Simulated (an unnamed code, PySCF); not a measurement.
Ga2(mu-H)2(F)4 (F₄Ga₂H₂), SMILES [F][GaH][F].[F][GaH][F] (of the two monomers; the molecule is their bridged dimer), neutral, multiplicity 1.

The structure is a stationary point at TPSSh-D3(BJ)/def2-SVP. The isomer is the one that the SMILES or the coordinates give; other isomers of the formula were not compared.

Vertical ionisation energy (IE) and electron affinity (EA) in eV. Rows of orbital energies are one-electron estimates. Where ΔSCF, EOM or ADC give a negative EA the extra electron is unbound and the value depends on the basis.

```
level                                                                        IE     EA
------------------------------------------------------------------------  -----  -----
−ε(HOMO), −ε(LUMO), PBE0/def2-TZVP (PySCF)                                10.30   0.78
−ε(HOMO), −ε(LUMO), PBE/def2-TZVP (PySCF)                                  8.66   1.81
ΔSCF, CAM-B3LYP/def2-SVPD (unnamed code), final states of multiplicity 2 and 2  12.91  -0.65
ΔSCF, PBE/def2-SVPD (unnamed code), final states of multiplicity 2 and 2        11.60  -0.29
```

### Question
What vertical singlet–triplet gap does ΔSCF give with CAM-B3LYP/def2-SVPD (unnamed code) and with PBE/def2-SVPD (unnamed code)? (An estimate is asked for; the answer gives what the named calculation found.)

### Answer
7.72 and 6.68 eV (triplet above singlet where positive).
